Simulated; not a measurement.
All-electron atom: Bh II in [Rn] 5f14 6d4 7d2 (not the ground configuration).

All-electron calculation, scalar-relativistic Kohn-Sham, PBEsol, spin-polarised, spherical densities, point nucleus; open shells are filled with parallel spins first (spin-orbit coupling, left out, can overturn this in heavy ions). Program: a radial shooting solver on a logarithmic mesh with Libxc functionals.

Energy parts (hartree):
part                        energy
total                  -41558.4807
kinetic                 53632.9147
electron-nucleus      -109513.2964
Hartree                 14938.5714
exchange-correlation     -616.6704

Orbitals (lengths in bohr, moments of r in powers of bohr; r(max) is where P^2 peaks; r(90%) holds 90 % of the orbital's charge):
orbital  occ.  eigenvalue (hartree)       <r^4>  r(90%)    r(max)      <r>
1s down     1             -6275.281   8.170e-08  0.0201  0.005886  0.01063
1s up       1             -6275.281   8.170e-08  0.0201  0.005886  0.01063
2s up       1             -1249.948  0.00001028  0.0704   0.03730  0.04464
2s down     1             -1249.944  0.00001028  0.0704   0.03730  0.04464
2p up       3             -963.5799  0.00001161  0.0725   0.03390  0.04412
2p down     3             -963.5761  0.00001161  0.0725   0.03390  0.04412
3s up       1             -330.7738   0.0003645   0.171    0.1073   0.1161
3s down     1             -330.7724   0.0003645   0.171    0.1073   0.1161
3p up       3             -253.9560   0.0005123   0.187    0.1147   0.1247
3p down     3             -253.9545   0.0005123   0.187    0.1147   0.1247
3d up       5             -203.7613   0.0004078   0.177   0.09468   0.1146
3d down     5             -203.7585   0.0004078   0.177   0.09468   0.1146
4s up       1             -92.24856    0.006898   0.355    0.2379   0.2483
4s down     1             -92.24527    0.006898   0.355    0.2379   0.2483
4p up       3             -67.39775     0.01078   0.397    0.2633   0.2758
4p down     3             -67.39472     0.01078   0.397    0.2633   0.2758
4d up       5             -48.27769     0.01313   0.419    0.2658   0.2848
4d down     5             -48.27409     0.01313   0.419    0.2658   0.2848
4f up       7             -29.84007     0.01241   0.415    0.2250   0.2720
4f down     7             -29.83669     0.01240   0.415    0.2250   0.2720
5s up       1             -23.13367      0.1043   0.696    0.4776   0.4951
5s down     1             -23.12589      0.1044   0.696    0.4775   0.4951
5p up       3             -14.99548      0.1873   0.807    0.5430   0.5696
5p down     3             -14.98876      0.1873   0.807    0.5431   0.5697
5d up       5              -8.20370      0.3386   0.938    0.6003   0.6492
5d down     5              -8.19689      0.3371   0.938    0.6003   0.6489
6s up       1              -4.28570       2.149    1.49    0.9729    1.051
6s down     1              -4.24731       2.088    1.47    0.9702    1.044
6p up       3              -2.28649       5.685    1.90     1.191    1.326
6p down     3              -2.20977       5.458    1.88     1.182    1.312
5f up       7              -1.98859       1.211    1.28    0.6864   0.8324
5f down     7              -1.96951       1.149    1.27    0.6858   0.8256
7s up       0              -0.80589       70.03    3.56     2.243    2.493
6d up       4              -0.78550       28.39    2.84     1.610    1.915
7s down     0              -0.70319       72.08    3.61     2.270    2.527
6d down     0              -0.67548       29.21    2.88     1.589    1.921
7p up       0              -0.43435       272.2    5.04     3.023    3.471
7d up       2              -0.18940        1671    7.87     5.086    5.545

The highest occupied level is 7d up at -5.154 eV. The configuration is held as typed, so some empty levels lie below it. The density falls to 0.001 e/bohr^3 at r = 5.92 bohr. Spin moment in Bohr magnetons: 6. Summed over all electrons, <r^2> = 121.2 bohr^2, which gives a Langevin (diamagnetic) susceptibility term of -96 x 10^-6 cm^3/mol.

Time and hardware: the run behind this took 0.33 s (wall time) on one thread (processor not recorded).
